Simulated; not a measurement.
Reactions of CH₆BClSSi (`CS[SiH2]BCl`).

Isolated molecules relaxed with PBE0-D4/def2-TZVP; ΔE leaves out vibrations. CCSD(T)/CBS adds triple-zeta CCSD(T) − MP2 to the extrapolated MP2 energy (def2 sets, frozen cores). This one scheme is used for every species. DFT in def2-TZVPP. For Mg outer-core shells are correlated without core-valence functions, which leaves a few kJ/mol of doubt a bond. One conformer a species, not always the lowest.

```csv
reaction,ωB97M-V (eV),PBE0-D4 (eV),ωB97X-V (eV),CCSD(T)/CBS(def2) (eV)
`CS[SiH2]BCl` + `C1CO1` → `ClBC1CO1` + `CS[SiH3]`,-0.37,-0.29,-0.33,-0.32
`CS[SiH2]BCl` + NH₃ → `NBCl` + `CS[SiH3]`,-1.67,-1.58,-1.63,-1.58
`CS[SiH2]BCl` + CH₃SH → `CSBCl` + `CS[SiH3]`,-1.14,-1.12,-1.10,-1.12
`CS[SiH2]BCl` + H₂S → `CS[SiH2]S` + `BCl`,-0.89,-0.83,-0.85,-0.86
`CS[SiH2]BCl` + H₂ → `CS[SiH3]` + `BCl`,-0.41,-0.31,-0.40,-0.36
`CS[SiH2]BCl` + `[OH][MgH]` → `C[O][MgH]` + `S[SiH2]BCl`,0.46,0.45,0.44,0.49
`CS[SiH2]BCl` + H₂O → `CS[SiH2]O` + `BCl`,-1.26,-1.09,-1.23,-1.18
`CS[SiH2]BCl` + `O[SiH2][SiH3]` → `[SiH3][SiH2]OBCl` + `CS[SiH3]`,-1.72,-1.60,-1.68,-1.66
```

Largest T1 diagnostic: 0.013, for `S[SiH2]BCl`.

Wall-clock times of runs on species here (2 to 11 atoms): PBE0-D4/def2-TZVPP single point (19 runs), 0.05 to 4.5 s each; PBE0-D4/def2-TZVP vibrational analysis (17 runs), 0.15 s to 3.1 min each. They ran on 2 to 4 threads of various AMD EPYC, Arm Neoverse and Intel Xeon processors (where recorded). Some hosts were shared, and the program was a development build.
